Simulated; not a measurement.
Values are calculated unless marked as measured or tabulated.
Q: Rg2+, configuration [Rn] 5f14 7s(up 0.5, down 0.5) 6d(up 4, down 4) (fractional occupations, a model configuration). Level of theory: scalar-relativistic Kohn-Sham, LDA (Slater exchange, Perdew-Wang correlation), spin-polarised, spherical densities, point nucleus (a radial shooting solver on a logarithmic mesh with Libxc functionals). Some entries of the table are withheld. Estimate them.

| orbital | occ. | eigenvalue (eV) | r(max) (bohr) | <r> (bohr) |
|---|---|---|---|---|
| 1s | 2 | -188832.1 | 0.005332 | 0.009899 |
| 2s | 2 | -38295.63 | 0.03468 | 0.04165 |
| 2p | 6 | -28742.32 | 0.03226 | 0.04207 |
| 3s | 2 | -10240.29 | 0.1005 | 0.1088 |
| 3p | 6 | -7694.525 | (1) | 0.1187 |
| 3d | 10 | -6164.427 | 0.09051 | 0.1095 |
| 4s | 2 | -2918.557 | (2) | 0.2324 |
| 4p | 6 | -2096.959 | 0.2501 | 0.2614 |
| 4d | 10 | -1515.034 | 0.2528 | 0.2699 |
| 4f | 14 | -970.0621 | 0.2130 | 0.2565 |
| 5s | 2 | (3) | (4) | 0.4592 |
| 5p | 6 | -489.8956 | 0.5109 | 0.5331 |
| 5d | 10 | -279.0176 | 0.5626 | 0.6029 |
| 6s | 2 | -150.7813 | (5) | 0.9446 |
| 5f | 14 | -86.1134 | 0.6262 | 0.7296 |
| 6p | 6 | -78.9161 | 1.082 | 1.190 |
| 6d | 8 | (6) | 1.415 | 1.695 |
| 7s | 1 | -27.2799 | 2.029 | 2.271 |

A: 
(1) 3p r(max) (bohr): 0.1093
(2) 4s r(max) (bohr): 0.2229
(3) 5s eigenvalue (eV): -762.5847
(4) 5s r(max) (bohr): 0.4447
(5) 6s r(max) (bohr): 0.8863
(6) 6d eigenvalue (eV): -27.4323

Timing: the run behind this took 0.8 s on one thread (processor not recorded).
